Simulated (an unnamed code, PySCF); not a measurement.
Complex: HF (SMILES F) (first 2 atoms) with CH6Si (SMILES C[SiH3]); geometry from B3LYP-D3(BJ)/def2-TZVP.
(charge 0, multiplicity 1):
```json
[
 {"atom": "F", "x (Å)": "0.4622", "y (Å)": "0.6342", "z (Å)": "-0.3607"},
 {"atom": "H", "x (Å)": "0.7698", "y (Å)": "0.1600", "z (Å)": "0.3807"},
 {"atom": "C", "x (Å)": "-1.2014", "y (Å)": "0.5199", "z (Å)": "2.6556"},
 {"atom": "Si", "x (Å)": "0.2964", "y (Å)": "-0.5380", "z (Å)": "3.0190"},
 {"atom": "H", "x (Å)": "-0.9048", "y (Å)": "1.5291", "z (Å)": "2.3663"},
 {"atom": "H", "x (Å)": "-1.8417", "y (Å)": "0.5905", "z (Å)": "3.5367"},
 {"atom": "H", "x (Å)": "-1.7883", "y (Å)": "0.0970", "z (Å)": "1.8390"},
 {"atom": "H", "x (Å)": "1.1703", "y (Å)": "-0.6310", "z (Å)": "1.8088"},
 {"atom": "H", "x (Å)": "-0.0782", "y (Å)": "-1.9256", "z (Å)": "3.3732"},
 {"atom": "H", "x (Å)": "1.1324", "y (Å)": "0.0369", "z (Å)": "4.0969"}
]
```

Quantity: the interaction energy.

Counterpoise-corrected where a basis set is named; no monomer relaxation.

Frozen-core correlation. CBS(a, b) extrapolates the correlation energy as X⁻³ and adds the Hartree–Fock energy of set b.

Run with the unnamed code (Gaussian orbitals); PySCF for the dispersion terms.

Costs are ratios of core time to PBE/def2-TZVPPD (roughly 13 s), for whole runs (searches for the state included, and forces where a run took them) on one shared machine, so rough; each difference counts from -2.46 kcal/mol (MP2/CBS(aug-cc-pV(D+d)Z, aug-cc-pV(T+d)Z) + ΔCCSD(T)/aug-cc-pV(D+d)Z, a level with limits of its own).

| level | basis functions | cost | difference (kcal/mol) |
|---|---|---|---|
| BLYP/def2-TZVPPD | 244 | ×1 | 0.73 |
| revPBE/def2-TZVPPD | 244 | ×1 | 1.19 |
| PBE/def2-TZVPPD | 244 | ×1 | -0.44 |
| PBE0/def2-TZVPPD | 244 | ×1 | -0.10 |
| B3LYP/def2-TZVPPD | 244 | ×1 | 0.46 |
| B3LYP-D3(BJ)/def2-TZVPPD | 244 | ×1 | -0.76 |
| BHLYP/def2-TZVPPD | 244 | ×1 | 0.30 |
| CAM-B3LYP/def2-TZVPPD | 244 | ×1 | -0.06 |
| r2SCAN/def2-TZVPPD | 244 | ×2 | -0.56 |
| r2SCAN-D3(BJ)/def2-TZVPPD | 244 | ×2 | -0.81 |
| wB97M-V/def2-TZVPPD | 244 | ×3 | -0.24 |
| CCSD(T)/aug-cc-pV(D+d)Z | 141 | ×6 | 0.51 |

The unnamed code is a quantum-chemistry and plane-wave program.
